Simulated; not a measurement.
Calculated with an electronic-structure code (gas phase, PBE0-D4/def2-TZVP geometries, no zero-point term in ΔE). CCSD(T)/CBS is the MP2 limit (def2-TZVPP, def2-QZVPP) plus CCSD(T) − MP2 in def2-TZVPP, frozen cores. DFT in def2-TZVPP. HSE06 is defined as in plane-wave codes. For Br outer-core shells are correlated without core-valence functions, which leaves a few kJ/mol of doubt a bond. Scalar relativity is left out up to krypton. One conformer a species, not always the lowest.

Reaction (formal exchange of groups at a B–Al bond): `[AlH2][BH][Al]([Cl])[Br]` + `CCF` → `F[BH][AlH2]` + `C[CH2][Al]([Cl])[Br]`

Is it downhill or uphill in electronic energy at CCSD(T)/CBS, and by how much? (An estimate is asked.)

Computed: Downhill: ΔE = -199.5 kJ/mol.

What do these levels give: LDA (SPW92), HSE06-D4, BLYP, BHLYP, CCSD(T)/def2-SVP, HF/def2-TZVPP? (Best estimate.)

The calculation gave: LDA (SPW92) -193.0, HSE06-D4 -190.0, BLYP -191.1, BHLYP -195.8, CCSD(T)/def2-SVP -200.0, HF/def2-TZVPP -189.8 kJ/mol.

Largest T1 diagnostic among the species: 0.014.

In def2-TZVPP, CCSD(T) changes the Hartree–Fock value by −8.8 kJ/mol (the triples alone add −1.2 kJ/mol) and MP2 changes it by −23.3 kJ/mol. From BLYP to BHLYP (50 % exact exchange), in def2-TZVPP and without D4, ΔE moves by −4.7 kJ/mol. Leaving LDA and LC-ωPBE aside and taking each functional with its dispersion term where it has one, the values, not all of them listed here, spread over 15.0 kJ/mol, from ωB97M-V to revPBE-D4. LDA lies −6.8 kJ/mol from PBE without D4.

Wall-clock times of runs on species here (6 to 10 atoms): revPBE-D4/def2-TZVPP single point (4 runs), 1.1 to 4.6 s each; CCSD(T)/def2-SVP single point (4 runs), 0.6 to 15 s each; wB97M-V/def2-TZVPP single point (4 runs), 6 to 25 s each; PBE0-D4/def2-TZVP vibrational analysis (4 runs), 30 s to 5.9 min each. They ran on 2 to 4 threads of Arm Neoverse N1 or Arm Neoverse V1 (where recorded). Some hosts were shared, and the program was a development build.
